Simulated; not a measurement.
Bh VII, configuration [Rn] 5f14 6d1. All-electron calculation, Dirac Kohn-Sham, relativistic LDA (MacDonald-Vosko exchange, VWN5 correlation), spin-unpolarised, spherical densities, finite nucleus; open shells fill j = l - 1/2 first; Fermi nuclear charge, rms radius 5.97 fm (estimated from 0.836 A^(1/3) + 0.57 fm). Program: a radial shooting solver on a logarithmic mesh with Libxc functionals.

Normalised radial functions P(r) = r R(r) (large component), r in bohr:

| r | 5d5/2 | 6d3/2 | 6d5/2 |
|---|---|---|---|
| 0.001329 | 0.0001 | 0.0001 | 0.0000 |
| 0.002081 | 0.0003 | 0.0003 | 0.0001 |
| 0.00323 | 0.0009 | 0.0009 | 0.0003 |
| 0.005056 | 0.0032 | 0.0023 | 0.0011 |
| 0.007914 | 0.0105 | 0.0064 | 0.0038 |
| 0.01239 | 0.0328 | 0.0174 | 0.0119 |
| 0.01923 | 0.0925 | 0.0439 | 0.0334 |
| 0.0301 | 0.2318 | 0.1004 | 0.0837 |
| 0.04712 | 0.4628 | 0.1847 | 0.1667 |
| 0.07316 | 0.6112 | 0.2207 | 0.2185 |
| 0.1145 | 0.2397 | 0.0504 | 0.0801 |
| 0.1792 | -0.6445 | -0.2649 | -0.2363 |
| 0.2805 | -0.5965 | -0.1496 | -0.1846 |
| 0.4356 | 0.8613 | 0.3870 | 0.3442 |
| 0.6817 | 1.3965 | 0.2007 | 0.2581 |
| 1.067 | 0.5696 | -0.6474 | -0.5656 |
| 1.657 | 0.0752 | -0.8790 | -0.8819 |
| 2.593 | 0.0021 | -0.3912 | -0.4313 |
| 4.059 | 0.0000 | -0.0479 | -0.0587 |

5d5/2: eigenvalue -265.88 eV, 2 radial nodes at r = 0.130, 0.343 bohr, <r> = 0.662 bohr, 90 % of the charge inside 0.957 bohr. 6d3/2: eigenvalue -68.955 eV, 3 radial nodes at r = 0.123, 0.318, 0.762 bohr, <r> = 1.65 bohr, 90 % of the charge inside 2.38 bohr. 6d5/2 (empty): eigenvalue -66.074 eV, 3 radial nodes at r = 0.129, 0.331, 0.794 bohr, <r> = 1.72 bohr, 90 % of the charge inside 2.47 bohr.

Time and hardware: the run behind this took 0.19 s (wall time) on one thread (processor not recorded).
